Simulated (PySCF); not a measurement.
Cost against size for one kind of job: PySCF 2.14.0, density-fitted response routines, GIAO PBE0/pcSseg-1 NMR shielding, non-relativistic, gas phase; work: shieldings, ring-centre shieldings, charges and field gradients. Hardware: one thread, Arm Neoverse V2 (aarch64) (shared host). The host was shared with other jobs, so the times are rough. Peak memory is the resident size of the whole Python process, interpreter and libraries included.

| species (SMILES) | atoms | electrons | basis functions | SCF cycles | wall time | peak memory |
| --- | --- | --- | --- | --- | --- | --- |
| FC1=C(F)CC=CC1 | 14 | 60 | 166 | 12 | 17 s | 0.74 GiB |
| C/C(F)=C1/C=C(F)C1 | 14 | 60 | 166 | 14 | ? | ? |
| F[C@]12C=C[C@](F)(C1)C2 | 14 | 60 | 166 | 12 | 16 s | 0.75 GiB |
| FC(F)=CC1=CCC1 | 14 | 60 | 166 | 14 | ? | ? |
| O=C[C@@H]1C[SiH2][C@@H](C(F)F)C1 | 20 | 86 | 227 | 14 | 49 s | 1.0 GiB |

Problem. Estimate the withheld figures.

Solution. `C/C(F)=C1/C=C(F)C1`: 17 s, 0.73 GiB; `FC(F)=CC1=CCC1`: 17 s, 0.74 GiB.

Problem. Which species took longest, and how many times the shortest run?

Solution. `O=C[C@@H]1C[SiH2][C@@H](C(F)F)C1`, at 49 s: about 3.1 times the shortest (16 s).
